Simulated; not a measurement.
Reactions of `C[N](C)[Ga]([NH2])[OH]`.

Isolated molecules relaxed with PBE0-D4/def2-TZVP; ΔE leaves out vibrations. CCSD(T)/CBS is the MP2 limit (def2-TZVPP, def2-QZVPP) plus CCSD(T) − MP2 in def2-TZVPP, frozen cores. This one scheme is used for every species, atoms too. Functionals use def2-TZVPP. B3LYP here is the variant with VWN-RPA as its local correlation; programs differ in this. Open shells (•) are unrestricted, without spin–orbit coupling. Spin–orbit coupling would lower the free atoms: a little for C, O; clearly for Ga. Bonds to Ga are less sure, by a few kJ/mol each and by 10 to 20 or more in all where they break to atoms, as the def2 sets lack core-valence functions. Scalar relativity is left out up to krypton. One conformer a species, not always the lowest.

| reaction | CCSD(T)/CBS(def2) (kcal/mol) |
| --- | --- |
| `C[N](C)[Ga]([NH2])[OH]` + H–F → `C[N](C)[Ga]([OH])[F]` + NH₃ | ? |
| `C[N](C)[Ga]([NH2])[OH]` + CH₄ → `[CH3][Ga]([NH2])[OH]` + `CNC` | 9.2 |
| `C[N](C)[Ga]([NH2])[OH]` → `[NH2][GaH][OH]` + `C=NC` | 33.5 |
| `C[N](C)[Ga]([NH2])[OH]` + `BC` → `C[BH][Ga]([NH2])[OH]` + `CNC` | 9.3 |
| `C[N](C)[Ga]([NH2])[OH]` + H₂O → `[NH2][Ga]([OH])[OH]` + `CNC` | -4.8 |
| `C[N](C)[Ga]([NH2])[OH]` + CH₃NH₂ → `N[CH2][Ga]([NH2])[OH]` + `CNC` | 12.8 |
| `C[N](C)[Ga]([NH2])[OH]` + H₂ → `[NH2][GaH][OH]` + `CNC` | ? |
| `C[N](C)[Ga]([NH2])[OH]` + HCl → `C[N](C)[Ga]([OH])[Cl]` + NH₃ | -22.2 |
| `C[N](C)[Ga]([NH2])[OH]` → 2 C• + Ga• + 9 H• + 2 N• + O• | 1294.8 |
| `C[N](C)[Ga]([NH2])[OH]` + H₂S → `C[N](C)[Ga]([NH2])[SH]` + H₂O | ? |

Fill in the missing values. (Estimate.)

The program gave: `C[N](C)[Ga]([NH2])[OH]` + H–F → `C[N](C)[Ga]([OH])[F]` + NH₃: -12.6 kcal/mol; `C[N](C)[Ga]([NH2])[OH]` + H₂ → `[NH2][GaH][OH]` + `CNC`: +2.7 kcal/mol; `C[N](C)[Ga]([NH2])[OH]` + H₂S → `C[N](C)[Ga]([NH2])[SH]` + H₂O: -9.4 kcal/mol.

Largest T1 diagnostic: 0.014, for `[NH2][GaH][OH]`.

Wall times of runs on species here (2 to 15 atoms): PBE0-D4/def2-TZVPP single point (20 runs), 0.05 to 11 s each on 2 to 4 threads, plus one NVIDIA H100 GPU for 4 of the runs; PBE0-D4/def2-TZVP vibrational analysis (16 runs), 0.15 s to 3.2 min each on 2 to 4 threads, plus one NVIDIA H100 GPU for one of the runs. They ran on various AMD EPYC and Intel Xeon processors (where recorded). Some hosts and some GPUs were shared, and the program was a development build.
